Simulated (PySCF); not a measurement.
# How the electrostatic solvation energy scales with the dielectric constant

System: C₄H₈AlCl (SMILES C=[CH][Al]([Cl])[CH2]C), singlet, geometry from GFN2-xTB (such geometries of metal compounds can be far from the true shape). Level: M062X/6-31G (PySCF). Sums are taken with unrounded values, so a last digit can differ.

IEF-PCM at a fixed geometry gives E(solvent) - E(gas) = -5.86 kcal/mol in water (ε = 78.3553). Other solvents: acetonitrile (ε = 35.688), methanol (ε = 32.613), dichloromethane (ε = 8.93).

Estimate the other solvents by scaling with f(ε) = (ε - 1)/(2ε + 1) (Onsager, for a dipole).

f = 0.4905 for water; each estimate is -5.86 × f(ε)/0.4905.
| solvent | f(ε) | estimate (kcal/mol) | IEF-PCM run (kcal/mol) |
|---|---|---|---|
| acetonitrile | 0.4793 | -5.73 | -5.71 |
| methanol | 0.4774 | -5.70 | -5.68 |
| dichloromethane | 0.4205 | -5.02 | -4.94 |
The scaling leaves out higher multipoles, the cavity's shape and the solute's polarisation. Cavity and dispersion terms are in neither column.
